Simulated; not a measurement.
Reaction (formal exchange of groups at the Si–N bond): `[OH][GeH2][NH][SiH](O)F` + `CC(O)F` → `O[C@@H](F)[Si@H](O)F` + `C[NH][GeH2][OH]`

Gas-phase electronic energies from the program, PBE0-D4/def2-TZVP geometries. CCSD(T)/CBS adds triple-zeta CCSD(T) − MP2 to the extrapolated MP2 energy (def2 sets, frozen cores). For Ge outer-core shells are correlated without core-valence functions, which leaves a few kJ/mol of doubt a bond. Scalar relativity is left out up to krypton. One conformer a species, not always the lowest.

`[OH][GeH2][NH][SiH](O)F`:

```xyz
12

O    -0.495   -0.768   -1.705
Ge   -0.937   -1.181   -0.012
N    -0.493    0.315    0.923
Si    0.932    1.240    0.697
O     1.685    0.708   -0.638
F     0.481    2.769    0.600
H    -0.358   -1.538   -2.262
H    -2.449   -1.422    0.114
H    -0.100   -2.411    0.378
H    -1.259    0.747    1.418
H     1.897    1.191    1.808
H     1.098    0.350   -1.322
```

`CC(O)F`:

```xyz
9

C    -0.383    0.678   -0.668
C     0.278   -0.407    0.127
O     0.116   -0.148    1.469
F    -0.316   -1.626   -0.183
H    -1.432    0.751   -0.378
H     0.107    1.633   -0.474
H    -0.318    0.453   -1.733
H     1.337   -0.533   -0.136
H     0.610   -0.801    1.974
```

`O[C@@H](F)[Si@H](O)F`:

Cartesian coordinates in Å:
```
O 0.068 0.420 1.719
C -0.136 -0.618 0.829
F -1.347 -1.255 1.098
Si -0.156 0.004 -0.968
O 1.346 0.362 -1.478
F -1.056 1.327 -0.871
H -0.542 1.137 1.507
H 0.653 -1.349 1.031
H -0.750 -0.912 -1.955
H 1.919 0.884 -0.913
```

`C[NH][GeH2][OH]`:

Z-matrix (Å, degrees):
```
C
N 1 1.449
H 1 1.098 2 114.2
H 1 1.094 2 110.5 3 122.1
H 1 1.093 2 109.5 3 -120.3
Ge 2 1.821 1 121.2 3 77.8
H 2 1.008 1 113.1 3 -65.7
O 6 1.790 2 114.3 1 -58.2
H 6 1.531 2 108.6 1 55.4
H 6 1.539 2 106.4 1 -179.4
H 8 0.959 6 112.9 2 -68.7
```

```
                  species  CCSD/CBS(def2) energy (Eh)
`[OH][GeH2][NH][SiH](O)F`                 -2673.80058
                 `CC(O)F`                  -254.05389
   `O[C@@H](F)[Si@H](O)F`                  -679.53982
        `C[NH][GeH2][OH]`                 -2248.24226
```

Q: Work out ΔE.

A: ΔE = (-679.53982) + (-2248.24226) − (-2673.80058) − (-254.05389) = 0.07239 Eh = +1.97 eV. CCSD(T)/CBS gives +1.96 eV.

Largest T1 diagnostic among the species: 0.012.

From PBE to PBE0 (25 % exact exchange), in def2-TZVPP and without D4, ΔE moves by +0.12 eV. The D4 term adds +0.04 eV with B3LYP and +0.02 eV with PBE0; it sums over pairs of atoms, weighted by their polarisabilities, and B3LYP, whose exchange is more repulsive, gets the larger term.

B3LYP here is the variant with VWN-RPA as its local correlation; programs differ in this.

Wall times of runs on species here (9 to 12 atoms): PBE0-D4/def2-TZVPP single point (4 runs), 2.1 to 10 s each on 2 to 4 threads, plus one NVIDIA H100 GPU for one of the runs; PBE0-D4/def2-TZVP relaxation (4 runs), 21 to 64 s each on 2 to 4 threads, plus one NVIDIA H100 GPU for one of the runs; CCSD(T)/def2-TZVPP single point (4 runs), 10 s to 4.1 min each on 2 to 4 threads, plus one NVIDIA H100 GPU for one of the runs; PBE0-D4/def2-TZVP vibrational analysis (2 runs), 1.9 to 3.9 min each on 2 to 4 threads. They ran on various AMD EPYC, Arm Neoverse and Intel Xeon processors (where recorded). Some hosts and some GPUs were shared with other jobs. The program was a development build.
